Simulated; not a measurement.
## Nudged elastic band run: C$_{2}$H$_{8}$ClIn

Input file:

```yaml
crystal:
  periodic: [false, false, false]
  atoms:
    - { symbol: In, position_ang: [0.235673, 0.116851, 0.409547] }
    - { symbol: C, position_ang: [-0.022153, 0.455172, 2.516267] }
    - { symbol: H, position_ang: [-0.930377, -0.049882, 2.849408] }
    - { symbol: H, position_ang: [0.833177, 0.088684, 3.087466] }
    - { symbol: H, position_ang: [-0.13237, 1.52729, 2.698442] }
    - { symbol: C, position_ang: [1.867588, -0.056311, -0.978868] }
    - { symbol: H, position_ang: [1.873581, -1.070059, -1.386658] }
    - { symbol: H, position_ang: [1.716333, 0.644348, -1.802609] }
    - { symbol: H, position_ang: [2.828344, 0.144913, -0.502271] }
    - { symbol: Cl, position_ang: [-1.866287, -0.05376, -0.720803] }
    - { symbol: H, position_ang: [-0.55365, -2.520591, 0.445253] }
    - { symbol: H, position_ang: [0.079141, -2.694055, 0.818626] }
basis:
  gaussian: { orbitals: def2-SVP }
hamiltonian:
  xc: { name: BHLYP }
  dispersion: d4
neb:
  order_check: false
  images: 7
  f_tol: 0.05
  max_iterations: 60
  final_atoms:
    - { symbol: In, position_ang: [-0.16674719, -0.8904145, -0.58139968] }
    - { symbol: C, position_ang: [0.10588291, -0.17196598, 2.57142308] }
    - { symbol: H, position_ang: [-0.19920585, -0.10624728, 3.6168755] }
    - { symbol: H, position_ang: [1.13452913, 0.17700738, 2.46943215] }
    - { symbol: H, position_ang: [-0.56333115, 0.45114112, 1.97377733] }
    - { symbol: C, position_ang: [1.81450804, -0.13372184, -0.91575572] }
    - { symbol: H, position_ang: [2.56904251, -0.91517255, -0.80896287] }
    - { symbol: H, position_ang: [1.8698165, 0.28675179, -1.92292137] }
    - { symbol: H, position_ang: [2.01294556, 0.66563255, -0.19818875] }
    - { symbol: Cl, position_ang: [-1.81908453, 0.82233354, -0.7196347] }
    - { symbol: H, position_ang: [-0.86720377, -2.43161549, -0.31844619] }
    - { symbol: H, position_ang: [0.03784784, -1.22112875, 2.26760122] }
  initial_path:
    images:
      - { positions_ang: [[0.235673, 0.116851, 0.409547], [-0.022153, 0.455172, 2.516267], [-0.930377, -0.049882, 2.849408], [0.833177, 0.088684, 3.087466], [-0.13237, 1.52729, 2.698442], [1.867588, -0.056311, -0.978868], [1.873581, -1.070059, -1.386658], [1.716333, 0.644348, -1.802609], [2.828344, 0.144913, -0.502271], [-1.866287, -0.05376, -0.720803], [-0.55365, -2.520591, 0.445253], [0.079141, -2.694055, 0.818626]] }
      - { positions_ang: [[0.1762278, 0.07998911, 0.3042302], [-0.01828639, 0.35898939, 2.51626458], [-0.94863325, -0.09617168, 2.86142049], [0.81693739, -0.08762124, 3.0445781], [-0.04599945, 1.42229032, 2.73533427], [1.87260138, -0.05540816, -1.00872251], [1.96251972, -1.07780771, -1.34651919], [1.7240462, 0.58683091, -1.87580341], [2.78374474, 0.23801078, -0.5085567], [-1.92790571, -0.06614512, -0.84900557], [-0.47683845, -2.37850847, 0.51340589], [0.01058602, -2.39184814, 1.04717383]] }
      - { positions_ang: [[0.11678259, 0.04312723, 0.19891341], [-0.01441977, 0.26280679, 2.51626217], [-0.9668895, -0.14246136, 2.87343299], [0.80069779, -0.26392647, 3.0016902], [0.04037111, 1.31729064, 2.77222654], [1.87761475, -0.05450533, -1.03857703], [2.05145844, -1.08555642, -1.30638037], [1.73175939, 0.52931382, -1.94899781], [2.73914548, 0.33110857, -0.51484239], [-1.98952442, -0.07853024, -0.97720814], [-0.4000269, -2.23642595, 0.58155877], [-0.05796896, -2.08964128, 1.27572167]] }
      - { positions_ang: [[0.05733739, 0.00626534, 0.09359661], [-0.01055316, 0.16662418, 2.51625975], [-0.98514574, -0.18875104, 2.88544548], [0.78445818, -0.44023171, 2.95880231], [0.12674166, 1.21229096, 2.8091188], [1.88262813, -0.05360249, -1.06843154], [2.14039715, -1.09330513, -1.26624156], [1.73947259, 0.47179672, -2.02219222], [2.69454623, 0.42420635, -0.52112809], [-2.05114313, -0.09091535, -1.1054107], [-0.32321535, -2.09434342, 0.64971166], [-0.12652394, -1.78743442, 1.5042695]] }
      - { positions_ang: [[-0.00210781, -0.03059655, -0.01172019], [-0.00668654, 0.07044158, 2.51625733], [-1.00340199, -0.23504072, 2.89745798], [0.76821858, -0.61653695, 2.91591441], [0.21311222, 1.10729129, 2.84601107], [1.8876415, -0.05269966, -1.09828606], [2.22933587, -1.10105384, -1.22610275], [1.74718578, 0.41427963, -2.09538663], [2.64994697, 0.51730414, -0.52741378], [-2.11276184, -0.10330047, -1.23361327], [-0.2464038, -1.95226089, 0.71786455], [-0.19507892, -1.48522756, 1.73281733]] }
      - { positions_ang: [[-0.04326766, -0.24555104, -0.15414006], [0.02145582, 0.00983969, 2.53004877], [-0.80235296, -0.20284236, 3.07731236], [0.85979621, -0.41815087, 2.80429384], [0.01900137, 0.94325374, 2.62795264], [1.86935814, -0.0729552, -1.05265347], [2.31426253, -1.05458352, -1.12181778], [1.77784346, 0.38239767, -2.05227031], [2.49069662, 0.55438624, -0.44510752], [-2.03934251, 0.12810803, -1.10511863], [-0.40160379, -2.07209954, 0.45878686], [-0.13684723, -1.41920286, 1.8665133]] }
      - { positions_ang: [[-0.0844275, -0.46050553, -0.29655993], [0.04959818, -0.0507622, 2.54384021], [-0.60130392, -0.170644, 3.25716674], [0.95137385, -0.21976479, 2.69267328], [-0.17510947, 0.7792162, 2.4098942], [1.85107477, -0.09321075, -1.00702089], [2.39918919, -1.00811319, -1.01753281], [1.80850114, 0.35051571, -2.009154], [2.33144626, 0.59146835, -0.36280126], [-1.96592318, 0.35951654, -0.97662399], [-0.55680379, -2.19193819, 0.19970918], [-0.07861554, -1.35317815, 2.00020928]] }
      - { positions_ang: [[-0.12558734, -0.67546001, -0.43897981], [0.07774055, -0.11136409, 2.55763164], [-0.40025488, -0.13844564, 3.43702112], [1.04295149, -0.0213787, 2.58105271], [-0.36922031, 0.61517866, 2.19183577], [1.83279141, -0.11346629, -0.9613883], [2.48411585, -0.96164287, -0.91324784], [1.83915882, 0.31863375, -1.96603768], [2.17219591, 0.62855045, -0.28049501], [-1.89250386, 0.59092504, -0.84812934], [-0.71200378, -2.31177684, -0.05936851], [-0.02038385, -1.28715345, 2.13390525]] }
      - { positions_ang: [[-0.16674719, -0.8904145, -0.58139968], [0.10588291, -0.17196598, 2.57142308], [-0.19920585, -0.10624728, 3.6168755], [1.13452913, 0.17700738, 2.46943215], [-0.56333115, 0.45114112, 1.97377733], [1.81450804, -0.13372184, -0.91575572], [2.56904251, -0.91517255, -0.80896287], [1.8698165, 0.28675179, -1.92292137], [2.01294556, 0.66563255, -0.19818875], [-1.81908453, 0.82233354, -0.7196347], [-0.86720377, -2.43161549, -0.31844619], [0.03784784, -1.22112875, 2.26760122]] }
```

Command:

```bash
$ dft run input.yaml --threads 4 --pin off --max-ram 5120MiB --backend cpu --events-out ev --progress --plain --runs-dir out
```

Output, in part (warnings, iteration lines, the closing report on the highest movable image, with atoms numbered from 0):

```
NEB end point (image 0): max|allowed force component| = 1.843e-2 eV/Å (the criterion of neb.relax_end_points is 1.000e-2)
NEB end point (image 8): max|allowed force component| = 1.717e-2 eV/Å (the criterion of neb.relax_end_points is 1.000e-2)
NEB iter   1: max|band force component| = 1.583e1 eV/Å  barrier→ = 4.6612 eV  barrier← = 5.2803 eV  Δτ_max = 0.2000 Å  (230 SCF iters)
NEB iter   2: max|band force component| = 4.322e0 eV/Å  barrier→ = 2.2132 eV  barrier← = 2.8323 eV  Δτ_max = 0.2000 Å  (209 SCF iters)
NEB iter   3: max|band force component| = 1.771e0 eV/Å  barrier→ = 1.3139 eV  barrier← = 1.9330 eV  Δτ_max = 0.2000 Å  (200 SCF iters)
NEB iter   4: max|band force component| = 3.848e0 eV/Å  barrier→ = 2.0365 eV  barrier← = 2.6556 eV  Δτ_max = 0.1006 Å  (202 SCF iters)
NEB iter   5: max|band force component| = 9.618e-1 eV/Å  barrier→ = 1.9987 eV  barrier← = 2.6178 eV  Δτ_max = 0.1587 Å  (206 SCF iters)
NEB iter   6: max|band force component| = 4.469e-1 eV/Å  barrier→ = 2.0053 eV  barrier← = 2.6244 eV  CI = image 4  Δτ_max = 0.1198 Å  (208 SCF iters)
NEB iter   7: max|band force component| = 5.178e-1 eV/Å  barrier→ = 2.0053 eV  barrier← = 2.6244 eV  CI = image 4  Δτ_max = 0.0598 Å  (197 SCF iters)
NEB iter   8: max|band force component| = 3.414e-1 eV/Å  barrier→ = 1.9959 eV  barrier← = 2.6150 eV  CI = image 4  Δτ_max = 0.1075 Å  (206 SCF iters)
NEB iter   9: max|band force component| = 1.777e-1 eV/Å  barrier→ = 1.9793 eV  barrier← = 2.5984 eV  CI = image 4  Δτ_max = 0.0866 Å  (194 SCF iters)
NEB iter  10: max|band force component| = 9.849e-2 eV/Å  barrier→ = 1.9756 eV  barrier← = 2.5947 eV  CI = image 4  Δτ_max = 0.0483 Å  (202 SCF iters)
NEB iter  11: max|band force component| = 7.507e-2 eV/Å  barrier→ = 1.9739 eV  barrier← = 2.5930 eV  CI = image 4  Δτ_max = 0.0884 Å  (210 SCF iters)
NEB iter  12: max|band force component| = 6.502e-2 eV/Å  barrier→ = 1.9711 eV  barrier← = 2.5902 eV  CI = image 4  Δτ_max = 0.0734 Å  (206 SCF iters)
NEB iter  13: max|band force component| = 5.684e-2 eV/Å  barrier→ = 1.9682 eV  barrier← = 2.5873 eV  CI = image 4  Δτ_max = 0.0368 Å  (209 SCF iters)
NEB iter  14: max|band force component| = 4.909e-2 eV/Å  barrier→ = 1.9667 eV  barrier← = 2.5859 eV  CI = image 4  Δτ_max = 0.0368 Å  (208 SCF iters)
NEB iter  15: max|band force component| = 6.903e-2 eV/Å  barrier→ = 1.9651 eV  barrier← = 2.5842 eV  CI = image 4  Δτ_max = 0.0184 Å  (31 SCF iters)
NEB iter  16: max|band force component| = 7.137e-2 eV/Å  barrier→ = 1.9644 eV  barrier← = 2.5835 eV  CI = image 4  Δτ_max = 0.0368 Å  (164 SCF iters)
NEB iter  17: max|band force component| = 8.308e-2 eV/Å  barrier→ = 1.9629 eV  barrier← = 2.5820 eV  CI = image 4  Δτ_max = 0.0735 Å  (201 SCF iters)
NEB iter  18: max|band force component| = 8.026e-2 eV/Å  barrier→ = 1.9606 eV  barrier← = 2.5797 eV  CI = image 4  Δτ_max = 0.0890 Å  (198 SCF iters)
NEB iter  19: max|band force component| = 6.345e-2 eV/Å  barrier→ = 1.9591 eV  barrier← = 2.5782 eV  CI = image 4  Δτ_max = 0.0468 Å  (198 SCF iters)
NEB iter  20: max|band force component| = 5.876e-2 eV/Å  barrier→ = 1.9579 eV  barrier← = 2.5771 eV  CI = image 4  Δτ_max = 0.0361 Å  (199 SCF iters)
NEB iter  21: max|band force component| = 5.442e-2 eV/Å  barrier→ = 1.9571 eV  barrier← = 2.5762 eV  CI = image 4  Δτ_max = 0.0344 Å  (199 SCF iters)
NEB iter  22: max|band force component| = 3.577e-2 eV/Å  barrier→ = 1.9562 eV  barrier← = 2.5753 eV  CI = image 4  Δτ_max = 0.0252 Å  (201 SCF iters)
NEB iter  23: max|band force component| = 8.438e-2 eV/Å  barrier→ = 1.9555 eV  barrier← = 2.5746 eV  CI = image 4  Δτ_max = 0.0474 Å  (31 SCF iters)
NEB iter  24: max|band force component| = 3.751e-2 eV/Å  barrier→ = 1.9550 eV  barrier← = 2.5741 eV  CI = image 4  Δτ_max = 0.0228 Å  (200 SCF iters)
NEB iter  25: max|band force component| = 8.315e-2 eV/Å  barrier→ = 1.9545 eV  barrier← = 2.5736 eV  CI = image 4  Δτ_max = 0.0460 Å  (31 SCF iters)
NEB iter  26: max|band force component| = 5.241e-2 eV/Å  barrier→ = 1.9541 eV  barrier← = 2.5732 eV  CI = image 4  Δτ_max = 0.0311 Å  (194 SCF iters)
NEB iter  27: max|band force component| = 5.583e-2 eV/Å  barrier→ = 1.9537 eV  barrier← = 2.5728 eV  CI = image 4  Δτ_max = 0.0156 Å  (203 SCF iters)
NEB iter  28: max|band force component| = 5.434e-2 eV/Å  barrier→ = 1.9535 eV  barrier← = 2.5726 eV  CI = image 4  Δτ_max = 0.0156 Å  (156 SCF iters)
NEB iter  29: max|band force component| = 4.217e-2 eV/Å  barrier→ = 1.9533 eV  barrier← = 2.5724 eV  CI = image 4  Δτ_max = 0.0156 Å  (158 SCF iters)
NEB iter  30: max|band force component| = 5.512e-2 eV/Å  barrier→ = 1.9530 eV  barrier← = 2.5721 eV  CI = image 4  Δτ_max = 0.0313 Å  (22 SCF iters)
NEB iter  31: max|band force component| = 5.048e-2 eV/Å  barrier→ = 1.9529 eV  barrier← = 2.5720 eV  CI = image 4  Δτ_max = 0.0156 Å  (205 SCF iters)
NEB iter  32: max|band force component| = 4.537e-2 eV/Å  barrier→ = 1.9525 eV  barrier← = 2.5716 eV  CI = image 4  Δτ_max = 0.0000 Å  (343 SCF iters)
Total energy: -19890.66629032 eV, -730.9685037913 hartree
Atom 0 at     0.023286    -0.255913    -0.042697 Å, force     0.008868     0.000035    -0.000013 eV/Å
Atom 1 at    -0.014204    -0.118154     2.351077 Å, force    -0.009447     0.002515     0.001786 eV/Å
Atom 2 at    -0.440998    -0.814994     3.083135 Å, force     0.001667    -0.000423     0.000091 eV/Å
Atom 3 at     1.026578     0.059233     2.633833 Å, force     0.000527    -0.001208    -0.001775 eV/Å
Atom 4 at    -0.595156     0.804670     2.435852 Å, force     0.000247    -0.001199     0.001253 eV/Å
Atom 5 at     1.939654    -0.153558    -0.986462 Å, force    -0.007345     0.001101     0.005004 eV/Å
Atom 6 at     2.551175    -0.996499    -0.663377 Å, force     0.002135     0.002588     0.001601 eV/Å
Atom 7 at     1.811119    -0.185528    -2.068531 Å, force     0.002635    -0.002919    -0.000229 eV/Å
Atom 8 at     2.426613     0.781290    -0.705995 Å, force     0.000217     0.000669    -0.005191 eV/Å
Atom 9 at    -1.988429     0.739213    -0.757418 Å, force    -0.000074    -0.001515     0.000563 eV/Å
Atom 10 at    -0.478920    -2.018251     0.684943 Å, force    -0.016166     0.003593    -0.001991 eV/Å
Atom 11 at    -0.331718    -1.308908     1.469441 Å, force     0.016737    -0.003238    -0.001099 eV/Å
Dipole moment:     0.637042    -0.126944     0.186007 e Å
```

It converged. The band force fell under the threshold earlier too, but the program's further tests of the path sent the band on. Neighbouring images differ by up to 1.8 eV, so the band resolves the path poorly. A vibrational analysis at the climbing image gives one clearly imaginary mode, 1793i cm⁻¹: a first-order saddle point. The orbitals stay closed-shell, which can raise the energy where a bond breaks towards radicals; this wasn't checked here.

Final band (atoms are numbered from 1 in the order of the input):

```tsv
image	path coordinate (Å)	energy (kcal/mol)	In1–C2 (Å)	H11–H12 (Å)	In1–H11 (Å)
0	0.00	0.0	2.15	0.75	2.75
1	0.96	0.0	2.15	0.75	2.79
2	1.91	0.6	2.15	0.75	2.82
3	2.87	7.1	2.17	0.76	2.49
4	3.82	45.0	2.40	1.07	1.97
5	4.50	2.6	2.75	1.70	1.76
6	5.17	-11.2	3.10	2.22	1.72
7	5.85	-14.0	3.26	2.73	1.71
8	6.53	-14.3	3.25	3.00	1.71
```

The run took 6.4 min on 4 threads of Arm Neoverse V1, on a shared host, peak memory 0.28 GiB.
